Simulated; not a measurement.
No XCVI, configuration 1s1.5 2s2 2p3 3s0.5 (fractional occupations, a model configuration). Calculated with a radial shooting solver on a logarithmic mesh with Libxc functionals: Dirac Kohn-Sham, LDA (Slater exchange, Perdew-Zunger correlation), spin-unpolarised, spherical densities, finite nucleus; open shells fill j = l - 1/2 first; Fermi nuclear charge, rms radius 5.9 fm (estimated from 0.836 A^(1/3) + 0.57 fm).

Normalised radial functions P(r) = r R(r) (large component), r in bohr:

```
   r/bohr * 2s1/2, o 2p1/2, + 2p3/2 (the largest magnitude, 4.69, reaches the edge; | marks zero, & curves that meet)
 0.001142                             + o       *
 0.001267                             +  o      *
 0.001406                             +  o       *
 0.001572                             +  o        *
 0.001745                             |+ o        *
 0.001936                             |+  o        *
 0.002148                             |+  o        *
 0.002384                             |+  o         *
 0.002645                             |+   o        *
 0.002935                             |+   o         *
 0.003283                             | +   o        *
 0.003642                             | +   o        *
 0.004042                             | +    o       *
 0.004485                             |  +    o      *
 0.004976                             |  +     o     *
 0.005521                             |   +    o     *
 0.006127                             |   +     o   *
 0.006853                             |    +      o*
 0.007604                             |     +     *o
 0.008437                             |      +   *  o
 0.009362                             |       +*     o
  0.01039                             |      * +       o
  0.01153                             |    *    +       o
  0.01279                             | *         +      o
  0.01431                            *|            +       o
  0.01587                         *   |              +      o
  0.01761                     *       |                +      o
  0.01954                  *          |                 +      o
  0.02169              *              |                   +     o
  0.02406           *                 |                     +    o
   0.0267        *                    |                      +   o
  0.02986      *                      |                       +  o
  0.03314    *                        |                        + o
  0.03677   *                         |                        +o
   0.0408  *                          |                       o+
  0.04527   *                         |                      o+
  0.05023    *                        |                   o  +
  0.05574      *                      |                 o  +
  0.06234         *                   |              o   +
  0.06917            *                |           o    +
  0.07676               *             |         o   +
  0.08517                   *         |      o   +
   0.0945                     *       |    o   +
   0.1049                        *    |   o +
   0.1164                          *  | o +
   0.1301                           * |o +
   0.1444                            *|o+
   0.1602                            *o+
   0.1778                             &
   0.1973                             &
   0.2189                             &
   0.2429                             &
   0.2717                             &
   0.3015                             &
   0.3345                             &
   0.3712                             &
```

2s1/2: eigenvalue -40625 eV, 1 radial node at r = 0.0137 bohr, <r> = 0.0466 bohr, 90 % of the charge inside 0.0743 bohr. 2p1/2: eigenvalue -40158 eV, 0 radial nodes, <r> = 0.0368 bohr, 90 % of the charge inside 0.0632 bohr. 2p3/2: eigenvalue -33187 eV, 0 radial nodes, <r> = 0.0479 bohr, 90 % of the charge inside 0.0776 bohr.

Timing: the calculation behind this took 0.05 s of wall time on one thread (processor not recorded).
